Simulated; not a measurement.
Computed order of ionisation of seaborgium. At each step one electron was removed from each of the four highest sub-shells of the ion before, moves of one valence electron (up to charge 6) and the configuration listed by NIST were tried, and the lowest configuration was kept. Level of theory: Dirac Kohn-Sham, BLYP, spin-unpolarised, spherical densities, finite nucleus; Fermi nuclear charge, rms radius of each element as measured or else 0.836 A^(1/3) + 0.57 fm (a radial shooting solver on a logarithmic mesh with Libxc functionals). Sub-shells are occupied by j as written (lower j first in brackets).

\begin{tabular}{lrrrrrr}
species & lowest configuration found & NIST configuration & margin to the next tried (eV) & IE (eV) & NIST IE (eV) & kind \\ \hline
Sg28+ & [Xe] 4f14 5d10 & same & 180.83 & 885.19 & 885 & theory \\
Sg29+ & [Xe] 4f14 5d(3/2: 4, 5/2: 5) & same & 26.733 & 922.46 & 921 & theory \\
Sg30+ & [Xe] 4f14 5d(3/2: 4, 5/2: 4) & same & 27.218 & 960.09 & 958 & theory \\
Sg31+ & [Xe] 4f14 5d(3/2: 4, 5/2: 3) & same & 27.709 & 998.07 & 998 & theory \\
Sg32+ & [Xe] 4f14 5d(3/2: 4, 5/2: 2) & same & 28.203 & 1036.4 & 1036 & theory \\
Sg33+ & [Xe] 4f14 5d(3/2: 4, 5/2: 1) & same & 28.703 & 1075.1 & 1073 & theory \\
Sg34+ & [Xe] 4f14 5d(3/2: 4, 5/2: 0) & same & 29.207 & 1143.8 & 1143 & theory \\
Sg35+ & [Xe] 4f14 5d(3/2: 3, 5/2: 0) & same & 145.88 & 1184.2 & 1181 & theory \\
Sg36+ & [Xe] 4f14 5d(3/2: 2, 5/2: 0) & same & 146.39 & 1225.0 & 1223 & theory \\
Sg37+ & [Xe] 4f14 5d(3/2: 1, 5/2: 0) & same & 146.88 & 1266.0 & 1263 & theory \\
Sg38+ & [Xe] 4f14 & - & 147.34 & 1455.1 & - &  \\
Sg39+ & [Kr] 4d10 4f14 5s2 5p(1/2: 2, 3/2: 3) & - & 182.43 & 1497.7 & - &  \\
\end{tabular}

Reference values: NIST Atomic Spectra Database (exp. = measured, semi-emp. = semi-empirical, theory = theoretical value adopted there). Spin polarisation and multiplet splitting are left out, so open shells lie too high by an amount that depends on their filling.

Beside tabulated values, note that spin-unpolarised runs miss the spin-polarisation part of the exchange energy of open shells.

Cost: 13 timed runs behind this took 0.16 to 0.19 s of wall time each (median 0.19 s), on one thread (processor not recorded).
